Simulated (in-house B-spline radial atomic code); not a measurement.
## PBE excitations of Fr7+

Method: PBE. Computed with an all-electron radial atomic-structure program (B-spline basis): linear response of the closed shell [Xe] 4f14 5d10 6s2 with the functional's adiabatic kernel; scalar-relativistic (spin-free one-electron X2C), finite nucleus, no spin-orbit coupling, no double excitations, S, P, D and F terms only; shells from n = 4 respond. Only terms of natural parity with L up to 3 were computed.

Spin-orbit coupling is strong here, so these LS terms don't match observed levels.

Command:
```bash
python run_td.py task.json out
```
Settings (radii: box in bohr, nucleus in fm):
```
Z                        87
electrons                80
configuration            [Xe] 4f14 5d10 6s2
hamiltonian              x2c
method                   pbe,pbe
box_radius               12.81
rms_radius               5.6951
intervals                69
```

Cost of the run: 1.7 s on 1 thread of Intel(R) Xeon(R) 6975P-C (Granite Rapids), on a shared host.

The lowest states, in the order of their Tamm-Dancoff energies; the method's threshold (minus the highest occupied level) is 102.33 eV. Labels give the largest channel, * marks a mixed state, and oscillator strengths are full-response dipole values. Semilocal kernels can invert the small singlet-triplet splittings of Rydberg terms. Energies in eV:

| state | full response | Tamm-Dancoff | oscillator strength |
| --- | --- | --- | --- |
| 6s → 6p 3P | 19.585 | 19.646 | - |
| 6s → 6p 1P | 23.461 | 24.023 | 1.74 |
| 6s → 5f 3F | 37.81 | 37.86 | - |
| 6s → 5f 1F | 39.25 | 39.27 | - |
| 6s → 6d 3D | 44.09 | 44.10 | - |
| 6s → 6d 1D | 45.17 | 45.20 | - |
| 6s → 7s 3S | 50.42 | 50.42 | - |
| 6s → 7s 1S | 51.35 | 51.39 | - |
| 5d → 6p 3P | 56.10 | 56.13 | - |
| 5d → 6p 3F | 56.34 | 56.36 | - |
| 5d → 6p 1F | 56.94 | 56.94 | - |
| 5d → 6p 1P | 58.15 | 58.25 | 1.31 |
| 6s → 7p 3P | 58.65 | 58.66 | - |
| 6s → 7p 1P | 59.07 | 59.11 | 0.000568 |
| 6s → 6f 3F | ? | ? | - |
| 6s → 6f 1F | 66.65 | 66.65 | - |
| 6s → 7d 3D | 69.10 | 69.11 | - |
| 6s → 7d 1D | 69.39 | 69.40 | - |
| 6s → 8s 3S | 71.45 | 71.46 | - |
| 6s → 8s 1S | 71.68 | 71.68 | - |
| 5d → 5f 3P | 73.27 | 73.32 | - |
| 5d → 5f 3F | ? | ? | - |

**Question.** Where does 6s → 6f 3F lie?

**Answer.** At 66.54 eV in full response, 66.55 eV in Tamm-Dancoff.

**Question.** Where does 5d → 5f 3F lie?

**Answer.** At 74.17 eV in full response, 74.20 eV in Tamm-Dancoff.

**Question.** How large is the singlet-triplet splitting of 6s → 6p (P terms) in Tamm-Dancoff?

**Answer.** 4.38 eV, from the unrounded values.

**Question.** What polarisabilities and dispersion coefficient does the method give?

**Answer.** Dipole 3.817 bohr³, quadrupole 5.667 bohr⁵, C6 16.1 hartree·bohr⁶ for two such species.
